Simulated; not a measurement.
Several settings on one geometry of (CuOtBu)3 ring (C12H27Cu3O3) (that of the charge 0 singlet, PBE-D4/def2-SVP). The program on 2 threads of AMD EPYC 7R13 on a shared host and a share (18 GiB) of an NVIDIA H100 80GB HBM3; times are rough.

```xyz
45

Cu    1.034   -0.571   -0.846
O     0.209    0.585   -2.127
C     0.872    1.776   -2.581
C     2.140    1.337   -3.324
C    -0.099    2.502   -3.522
C     1.230    2.671   -1.385
Cu   -1.109    0.655   -0.743
O    -1.979    0.286    0.920
C    -3.302   -0.276    0.950
C    -4.266    0.806    0.446
C    -3.366   -1.519    0.050
C    -3.600   -0.649    2.408
Cu   -0.444   -0.839    1.113
O     1.202   -1.710    0.682
C     2.342   -1.629    1.551
C     3.496   -2.357    0.849
C     1.965   -2.326    2.865
C     2.708   -0.159    1.806
H     2.804    0.779   -2.629
H     1.878    0.661   -4.162
H     2.705    2.201   -3.729
H     0.344    3.431   -3.935
H    -0.383    1.839   -4.363
H    -1.024    2.772   -2.969
H     0.308    2.950   -0.831
H     1.742    3.605   -1.698
H     1.897    2.126   -0.683
H    -4.186    1.714    1.076
H    -5.319    0.458    0.456
H    -4.000    1.086   -0.596
H    -2.636   -2.280    0.401
H    -3.103   -1.248   -0.994
H    -4.375   -1.982    0.047
H    -4.615   -1.079    2.525
H    -3.516    0.245    3.057
H    -2.860   -1.399    2.759
H     4.420   -2.352    1.462
H     3.716   -1.861   -0.120
H     3.214   -3.407    0.639
H     1.660   -3.373    2.668
H     2.807   -2.331    3.587
H     1.105   -1.801    3.334
H     2.955    0.339    0.843
H     1.846    0.377    2.257
H     3.579   -0.054    2.484
```

Totals from different functionals, basis sets or treatments of relativity can't be compared as stabilities.

Correlated methods freeze 30 core orbitals.

The spins typed aren't always the lowest for that charge.

(1) Give the basis size and estimate the energy, ⟨S²⟩ and time of these runs.

```
run                   method  charge    state                                                                                            further keys
  1       RKS ωB97X/def2-SVP       0  singlet                             fitting: {mean_field: def2-universal-jkfit}; scf: {lower_state_search: off}
  2     UKS SVWN5/def2-mTZVP       1  doublet                                               fitting: {mean_field: def2-universal-jkfit}; forces asked
  3  RKS PBE0-DH/def2-mTZVPP       0  singlet  fitting: {mean_field: def2-universal-jkfit}; scf: {omitted_lower_state_checks: [starts]}; forces asked
  4   UKS B2GP-PLYP/def2-SVP       1  doublet  fitting: {mean_field: def2-universal-jkfit}; scf: {omitted_lower_state_checks: [starts]}; forces asked
```

Results:

(1) 
```
run  functions  energy (Eh)  ⟨S²⟩  wall time
  1        438   -5619.7024     –      9.5 s
  2        480   -5606.6644  0.75       37 s
  3        534   -5619.3467     –       22 s
  4        438   -5617.2130  0.78       45 s
```
